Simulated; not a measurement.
Effect of the nuclear size on neutral curium, [Rn] 5f7 6d1 7s2. Method: Dirac Kohn-Sham, exchange-only LDA, spin-unpolarised, spherical densities, finite nucleus; open shells are shared between the two j in proportion to 2j + 1; Fermi nuclear charge, rms radius 5.8153 fm; computed with a radial shooting solver on a logarithmic mesh with Libxc functionals. The rms radius is varied about that value; shifts are against it.

| rms radius (fm) | total energy shift (eV) | density at nucleus (e/bohr^3) | 1s1/2 shift (meV) | 2s1/2 shift (meV) | 6s1/2 shift (meV) | 6p1/2 shift (meV) | 7s1/2 shift (meV) | 6d5/2 shift (meV) | 7p1/2 (empty) shift (meV) |
|---|---|---|---|---|---|---|---|---|---|
| 4.7802 | -177 | 9.759e+06 | -67500 | -11900 | -38.9 | 0.399 | -2.53 | 2.02 | 0.797 |
| 5.5304 | -49.9 | 8.908e+06 | -19100 | -3360 | -11.0 | 0.110 | -0.714 | 0.570 | 0.225 |
| 5.8153 | 0 | 8.633e+06 | 0.000 | 0.000 | 0.000 | 0.000 | 0.000 | 0.000 | 0.000 |
| 6.0421 | 40.4 | 8.428e+06 | 15500 | 2720 | 8.89 | -0.087 | 0.577 | -0.461 | -0.182 |
| 7.1761 | 251 | 7.564e+06 | 95900 | 16900 | 55.1 | -0.521 | 3.58 | -2.86 | -1.13 |

Slopes of the eigenvalues against <r^2> in GHz/fm^2, as finite differences over the two radii next to the reference (eigenvalue slopes, not the field-shift constants of lines): 1s1/2 1410000, 2s1/2 248000, 6s1/2 811, 6p1/2 -8.06, 7s1/2 52.7, 6d5/2 -42.1, 7p1/2 (empty) -16.6.

Time and hardware: 5 timed runs behind this took 0.24 to 0.25 s of wall time each (median 0.24 s), on one thread (processor not recorded).
